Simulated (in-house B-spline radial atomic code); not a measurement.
Orbital energies and mean radii along the 58-electron series, configuration [Kr] 4d10 4f12. The effective charge is n√(-2ε), a non-relativistic measure. Computed with a B-spline radial code for spherical atoms: non-relativistic Hartree-Fock, average of the configuration, point nuclei.

For ions that NIST doesn't list, the configuration is carried over from the isoelectronic series.

This level leaves out relativity, spin-orbit splitting included, which matters for heavy ions.

```json
{"ion": "Md43+", "Z": "101", "energy of 3p (Eh)": "-257.52", "mean radius of 3p (bohr)": "0.1453", "energy of 2p (Eh)": "-839.15", "mean radius of 2p (bohr)": "0.052563", "energy of 3s (Eh)": "-269.57", "mean radius of 3s (bohr)": "0.15348", "effective charge of 3p": "68.083"}
{"ion": "No44+", "Z": "102", "energy of 3p (Eh)": "-265.06", "mean radius of 3p (bohr)": "0.14366", "energy of 2p (Eh)": "-859.33", "mean radius of 2p (bohr)": "0.052019", "energy of 3s (Eh)": "-277.28", "mean radius of 3s (bohr)": "0.15179", "effective charge of 3p": "69.074"}
{"ion": "Lr45+", "Z": "103", "energy of 3p (Eh)": "-272.72", "mean radius of 3p (bohr)": "0.14205", "energy of 2p (Eh)": "-879.77", "mean radius of 2p (bohr)": "0.051487", "energy of 3s (Eh)": "-285.1", "mean radius of 3s (bohr)": "0.15013", "effective charge of 3p": "70.065"}
{"ion": "Rf46+", "Z": "104", "energy of 3p (Eh)": "-280.5", "mean radius of 3p (bohr)": "0.14048", "energy of 2p (Eh)": "-900.45", "mean radius of 2p (bohr)": "0.050965", "energy of 3s (Eh)": "-293.03", "mean radius of 3s (bohr)": "0.1485", "effective charge of 3p": "71.056"}
{"ion": "Db47+", "Z": "105", "energy of 3p (Eh)": "-288.38", "mean radius of 3p (bohr)": "0.13894", "energy of 2p (Eh)": "-921.39", "mean radius of 2p (bohr)": "0.050453", "energy of 3s (Eh)": "-301.08", "mean radius of 3s (bohr)": "0.14691", "effective charge of 3p": "72.048"}
{"ion": "Sg48+", "Z": "106", "energy of 3p (Eh)": "-296.38", "mean radius of 3p (bohr)": "0.13744", "energy of 2p (Eh)": "-942.58", "mean radius of 2p (bohr)": "0.049951", "energy of 3s (Eh)": "-309.23", "mean radius of 3s (bohr)": "0.14536", "effective charge of 3p": "73.04"}
{"ion": "Bh49+", "Z": "107", "energy of 3p (Eh)": "-304.49", "mean radius of 3p (bohr)": "0.13597", "energy of 2p (Eh)": "-964.02", "mean radius of 2p (bohr)": "0.04946", "energy of 3s (Eh)": "-317.5", "mean radius of 3s (bohr)": "0.14383", "effective charge of 3p": "74.033"}
{"ion": "Hs50+", "Z": "108", "energy of 3p (Eh)": "-312.71", "mean radius of 3p (bohr)": "0.13452", "energy of 2p (Eh)": "-985.7", "mean radius of 2p (bohr)": "0.048978", "energy of 3s (Eh)": "-325.89", "mean radius of 3s (bohr)": "0.14234", "effective charge of 3p": "75.025"}
{"ion": "Mt51+", "Z": "109", "energy of 3p (Eh)": "-321.05", "mean radius of 3p (bohr)": "0.13311", "energy of 2p (Eh)": "-1007.64", "mean radius of 2p (bohr)": "0.048505", "energy of 3s (Eh)": "-334.38", "mean radius of 3s (bohr)": "0.14088", "effective charge of 3p": "76.019"}
{"ion": "Ds52+", "Z": "110", "energy of 3p (Eh)": "-329.49", "mean radius of 3p (bohr)": "0.13173", "energy of 2p (Eh)": "-1029.83", "mean radius of 2p (bohr)": "0.048041", "energy of 3s (Eh)": "-342.99", "mean radius of 3s (bohr)": "0.13944", "effective charge of 3p": "77.012"}
{"ion": "Rg53+", "Z": "111", "energy of 3p (Eh)": "-338.05", "mean radius of 3p (bohr)": "0.13037", "energy of 2p (Eh)": "-1052.28", "mean radius of 2p (bohr)": "0.047586", "energy of 3s (Eh)": "-351.71", "mean radius of 3s (bohr)": "0.13804", "effective charge of 3p": "78.006"}
{"ion": "Cn54+", "Z": "112", "energy of 3p (Eh)": "-346.72", "mean radius of 3p (bohr)": "0.12905", "energy of 2p (Eh)": "-1074.97", "mean radius of 2p (bohr)": "0.047139", "energy of 3s (Eh)": "-360.54", "mean radius of 3s (bohr)": "0.13666", "effective charge of 3p": "79"}
{"ion": "Fl56+", "Z": "114", "energy of 3p (Eh)": "-364.4", "mean radius of 3p (bohr)": "0.12647", "energy of 2p (Eh)": "-1121.1", "mean radius of 2p (bohr)": "0.046271", "energy of 3s (Eh)": "-378.54", "mean radius of 3s (bohr)": "0.13398", "effective charge of 3p": "80.989"}
{"ion": "Mc57+", "Z": "115", "energy of 3p (Eh)": "-373.41", "mean radius of 3p (bohr)": "0.12522", "energy of 2p (Eh)": "-1144.55", "mean radius of 2p (bohr)": "0.045848", "energy of 3s (Eh)": "-387.7", "mean radius of 3s (bohr)": "0.13268", "effective charge of 3p": "81.984"}
{"ion": "Lv58+", "Z": "116", "energy of 3p (Eh)": "-382.53", "mean radius of 3p (bohr)": "0.12399", "energy of 2p (Eh)": "-1168.24", "mean radius of 2p (bohr)": "0.045434", "energy of 3s (Eh)": "-396.98", "mean radius of 3s (bohr)": "0.13141", "effective charge of 3p": "82.979"}
{"ion": "Ts59+", "Z": "117", "energy of 3p (Eh)": "-391.76", "mean radius of 3p (bohr)": "0.12279", "energy of 2p (Eh)": "-1192.19", "mean radius of 2p (bohr)": "0.045026", "energy of 3s (Eh)": "-406.38", "mean radius of 3s (bohr)": "0.13016", "effective charge of 3p": "83.974"}
{"ion": "Og60+", "Z": "118", "energy of 3p (Eh)": "-401.1", "mean radius of 3p (bohr)": "0.12161", "energy of 2p (Eh)": "-1216.38", "mean radius of 2p (bohr)": "0.044626", "energy of 3s (Eh)": "-415.88", "mean radius of 3s (bohr)": "0.12893", "effective charge of 3p": "84.97"}
```

Problem. How does the screening of 3p change?

Solution. Z less the effective charge goes from 32.92 at Z = 101 to 33.03 at Z = 118.

Timing: 17 timed runs behind this took 0.05 to 0.1 s of wall time each (median 0.09 s), on one thread (processor not recorded).
